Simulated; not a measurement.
`F[C@H]1O[Si@H]1[SiH3]` + `S[SiH2]S` → `[SiH3]S[SiH2]S` + `FC1O[SiH2]1`  (cleavage of the Si–Si bond)

Computed with an electronic-structure code on PBE0-D4/def2-TZVP structures; ΔE is electronic, products minus reactants. CCSD(T)/CBS is the MP2 limit (def2-TZVPP, def2-QZVPP) plus CCSD(T) − MP2 in def2-TZVPP, frozen cores. Functionals use def2-TZVPP. B3LYP here is the variant with VWN-RPA as its local correlation; programs differ in this. One conformer a species, not always the lowest.

(1) Is it downhill or uphill in electronic energy at CCSD(T)/CBS, and by how much? (An estimate is asked.)

(2) What do these levels give: r2SCAN-D4, ωB97M-V, PBE, PBE0, B3LYP, HF/def2-TZVPP, MP2/def2-TZVPP, CCSD(T)/def2-TZVPP, HF/def2-QZVPP, SCS-MP2/def2-QZVPP, HF/CBS(def2), MP2/CBS(def2)? (Estimate.)

Largest T1 diagnostic among the species: 0.016.

Results:

(1) The calculation gave: Downhill: ΔE = -58.2 kJ/mol.

(2) The calculation gave: r2SCAN-D4 -53.1, ωB97M-V -60.7, PBE -41.5, PBE0 -47.1, B3LYP -47.5, HF/def2-TZVPP -59.0, MP2/def2-TZVPP -66.9, CCSD(T)/def2-TZVPP -55.3, HF/def2-QZVPP -59.5, SCS-MP2/def2-QZVPP -65.8, HF/CBS(def2) -59.6, MP2/CBS(def2) -69.8 kJ/mol.

From PBE to PBE0 (25 % exact exchange), in def2-TZVPP and without D4, ΔE moves by −5.5 kJ/mol. The D4 term adds −6.7 kJ/mol with B3LYP and −3.5 kJ/mol with PBE0; it sums over pairs of atoms, weighted by their polarisabilities, and B3LYP, whose exchange is more repulsive, gets the larger term.

Wall times of runs on species here (7 to 10 atoms): PBE0-D4/def2-TZVPP single point (4 runs), 2.2 to 2.9 s each on 2 to 4 threads; PBE0-D4/def2-TZVP vibrational analysis (2 runs), 75 to 78 s each on 2 threads. They ran on various Arm Neoverse and Intel Xeon processors (where recorded). Some hosts were shared, so the times are rough. The program was a development build.
